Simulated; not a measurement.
The same ligand exchange along the group B, Al, Ga, In.

Program: an electronic-structure code. Geometries: PBE0-D4/def2-TZVP. ΔE: electronic, gas phase. CCSD(T)/CBS is the MP2 limit (def2-TZVPP, def2-QZVPP) plus CCSD(T) − MP2 in def2-TZVPP, frozen cores. This one scheme is used for every species. DFT in def2-TZVPP. Elements past krypton have def2 core potentials. For Ga, In outer-core shells are correlated without core-valence functions, which leaves a few kJ/mol of doubt a bond. Scalar relativity is left out up to krypton. Each species was taken in one conformer, which may not be the lowest.

| reaction | PBE0-D4 (kJ/mol) |
| --- | --- |
| `CB(N)O` + NH₃ → `CB(N)N` + H₂O | 28 |
| `[CH3][Al]([NH2])[OH]` + NH₃ → `[CH3][Al]([NH2])[NH2]` + H₂O | 49 |
| `[CH3][Ga]([NH2])[OH]` + NH₃ → `[CH3][Ga]([NH2])[NH2]` + H₂O | 26 |
| `[CH3][In]([NH2])[OH]` + NH₃ → `[CH3][In]([NH2])[NH2]` + H₂O | 26 |

Question: Give the CCSD(T)/CBS values in the same order. (An estimate is asked.)

Answer: Computed: 27, 49, 23, 25 kJ/mol.

Largest T1 diagnostic: 0.015, for `[CH3][In]([NH2])[OH]`.

Wall-clock times of runs on species here: PBE0-D4/def2-TZVP vibrational analysis (10 runs), 0.8 s to 3.9 min each. They ran on 2 to 4 threads of various AMD EPYC, Arm Neoverse and Intel Xeon processors (where recorded). Some shared hosts; development build.
